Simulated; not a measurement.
The structure below was handed to an optimiser as a first guess. Ge3H7 (intended: SMILES [GeH2][GeH2][GeH3]), flat 2D drawing taken as the geometry.

```xyz
10

Ge    -2.6729     0.0015     0.0000
Ge    -0.2369     0.0015     0.0000
Ge     2.1990     0.0015     0.0000
H     -3.4564     1.3585     0.0000
H     -3.4586    -1.3594     0.0000
H     -0.2369    -1.5320     0.0000
H     -0.2369     1.5296     0.0000
H      3.7017     0.0015     0.0000
H      2.1990     1.5025     0.0000
H      2.1990    -1.5051     0.0000
```
Charge 0, spin multiplicity 2.

**Question.** What does the optimisation end at, by PBE0/def2-TZVP, unrestricted as run?

**Answer.** After 14 energy evaluations the energy has fallen by 75.5 kcal/mol and it ends as a complex of Ge2H4 + GeH3 (closest contact H6···H10 3.1 Å). Against the intended bonding: No longer counted as bonds: Ge2–Ge3 (2.44 → 4.70 Å). The end point (C2v): saddle of order 3 or more (657i, 320i, 43i, 33i, 16i cm⁻¹; values under 40i may be noise). The lowest imaginary mode moves mainly H10, H9, H8. The symmetry of the start probably held the run here.
Followed downhill from there, the structure relaxes by a further 7.29 kcal/mol and now the bonds are those of the previous point (now against before: Ge–Ge 2.27 against 2.21 Å; sorted bond angles differing by up to 9°; H–Ge–Ge–H torsions 48/180° against 0/180°, as the planar Ge2H4 becomes trans-bent). The end point (Cs): not converged to a minimum (soft modes of up to 29i cm⁻¹ are left, which may be noise).

Final geometry:
```xyz
10

Ge    -3.4074    -0.0001    -0.2793
Ge    -1.2078     0.0010     0.2705
Ge     3.4560    -0.0007    -0.1981
H     -4.2150     1.2567     0.0918
H     -4.2139    -1.2577     0.0917
H     -0.3995    -1.2555    -0.1006
H     -0.4006     1.2583    -0.1006
H      4.9290     0.0000     0.2486
H      2.7291     1.2681     0.2831
H      2.7302    -1.2699     0.2833
```

Another start of this set ends 49.0 kcal/mol lower at this level (the intended structure, SMILES [GeH2][GeH2][GeH3]; C1). At the end point <S²> = 0.75. Which piece holds the spin is not read from the run. At the end point: Distances between the pieces and their soft modes are only loosely converged. Bonds are judged by distance (1.2 times the sum of covalent radii, 1.32 for bridging hydrogen, 1.5 where pieces are held stiffly; atoms across a flat four-ring of two O, N, S or halogen bridges, and doubly bridged s-block atoms, are not joined).
